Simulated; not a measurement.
A set of 12 reactions (ligand exchange), with CCSD(T)/CBS values in kJ/mol:

```
                                                             reaction      ΔE
                      `N[SiH2][SiH2]F` + NH₃ → `N[SiH2]N` + `F[SiH3]`   -76.1
             `[F][GeH]([F])[Cl]` + CH₃OH → `C[O][GeH]([F])[Cl]` + H–F    18.9
                                   `NB(S)Br` + HCl → `NB(Cl)Br` + H₂S   -19.2
                  `[CH3][GeH2][GeH3]` + H–F → `[CH3][GeH2][F]` + GeH₄   -28.3
    `F[SiH](F)S[SiH3]` + `N[SiH2]F` → `F[SiH2]N[SiH](F)F` + `[SiH3]S`   -11.4
                              `FC[SiH2]S` + `BO` → `BO[SiH2]S` + `CF`  -109.3
    `F[SiH](Cl)C[SiH3]` + `OB(S)Cl` → `[SiH3]OB(S)Cl` + `C[SiH](F)Cl`   -82.4
                `BNC[CH2][AlH2]` + `C=CCO` → `C=CC[O][AlH2]` + `BNCC`  -130.3
                         `O=C[CH2][ZnH]` + HBr → `[ZnH][Br]` + `CC=O`  -160.5
                         `C[O][SnH3]` + `CCO` → `CC[O][SnH3]` + CH₃OH    -3.3
                     `C[SiH2]CBr` + `B[SeH]` → `B[Se][SiH2]C` + `CBr`   -63.4
`C[Si](O)([AlH2])S` + `[SH][SnH3]` → `[AlH2][S][SnH3]` + `C[SiH](O)S`  -132.1
```

Isolated molecules relaxed with PBE0-D4/def2-TZVP; ΔE leaves out vibrations. CBS: MP2 limit from def2 TZ/QZ plus the TZ coupled-cluster correction, frozen cores. This one scheme is used for every species. Functionals use def2-TZVPP. B3LYP here is the variant with VWN-RPA as its local correlation; programs differ in this. def2 core potentials past Kr. For Br, Ge, Se, Sn outer-core shells are correlated without core-valence functions, which leaves a few kJ/mol of doubt a bond. Scalar relativity is left out up to krypton. One conformer a species, not always the lowest. Close contacts that the SMILES don't draw, and that count in the energies: Al···N 2.27 Å in `BNC[CH2][AlH2]`; S···Al 2.50 Å in `C[Si](O)([AlH2])S`.

Task: Give the mean, mean absolute and largest difference (level minus CCSD(T)/CBS, kJ/mol) for: r2SCAN-D4, PBE0-D4, B3LYP-D4, ωB97X-V, ωB97M-V, PBE, r2SCAN, MP2/def2-TZVPP, SCS-MP2/def2-TZVPP, CCSD(T)/def2-TZVPP, SCS-MP2/def2-QZVPP, HF/CBS(def2), MP2/CBS(def2), CCSD/CBS(def2). (Estimate.)

Result: Computed: 
```json
{"level": "r2SCAN-D4", "mean": "3.3", "mean absolute": "5.2", "largest": "13.2"}
{"level": "PBE0-D4", "mean": "7.1", "mean absolute": "7.5", "largest": "19.0"}
{"level": "B3LYP-D4", "mean": "0.5", "mean absolute": "4.6", "largest": "-9.9"}
{"level": "ωB97X-V", "mean": "1.2", "mean absolute": "4.2", "largest": "-15.8"}
{"level": "ωB97M-V", "mean": "1.4", "mean absolute": "4.2", "largest": "-10.8"}
{"level": "PBE", "mean": "10.1", "mean absolute": "10.5", "largest": "28.7"}
{"level": "r2SCAN", "mean": "3.1", "mean absolute": "5.2", "largest": "12.6"}
{"level": "MP2/def2-TZVPP", "mean": "-1.2", "mean absolute": "2.9", "largest": "10.4"}
{"level": "SCS-MP2/def2-TZVPP", "mean": "-3.6", "mean absolute": "5.1", "largest": "-12.1"}
{"level": "CCSD(T)/def2-TZVPP", "mean": "0.7", "mean absolute": "2.4", "largest": "7.7"}
{"level": "SCS-MP2/def2-QZVPP", "mean": "-4.3", "mean absolute": "5.0", "largest": "-11.7"}
{"level": "HF/CBS(def2)", "mean": "-16.4", "mean absolute": "19.9", "largest": "-39.7"}
{"level": "MP2/CBS(def2)", "mean": "-1.9", "mean absolute": "3.6", "largest": "-9.2"}
{"level": "CCSD/CBS(def2)", "mean": "-2.1", "mean absolute": "2.5", "largest": "-5.9"}
```

The largest T1 diagnostic in the set is 0.016, for `O=C[CH2][ZnH]` (customary mark 0.02).

CCSD(T)/CBS is a level of theory with its own doubt, and the functionals carry their triple-zeta basis error, so these figures describe this set and don't rank the functionals.

Wall-clock times of runs on species here (2 to 14 atoms): PBE0-D4/def2-TZVPP single point (46 runs), 0.15 to 4.8 s each on 2 to 4 threads; r2SCAN-D4/def2-TZVPP single point (46 runs), 0.45 to 7.5 s each on 2 to 4 threads; wB97X-V/def2-TZVPP single point (46 runs), 0.4 to 12 s each on 2 to 4 threads; CCSD(T)/def2-QZVPP single point (13 runs), 0.75 s to 3.2 min each on 2 threads, plus one NVIDIA H100 GPU for 2 of the runs; MP2/def2-QZVPP single point (30 runs), 4.4 to 49 s each on 2 to 4 threads; PBE0-D4/def2-TZVP vibrational analysis (38 runs), 1.2 s to 3.7 min each on 2 to 4 threads. They ran on various AMD EPYC, Arm Neoverse and Intel Xeon processors (where recorded). Some hosts and some GPUs were shared, so the times are rough. The program was a development build.
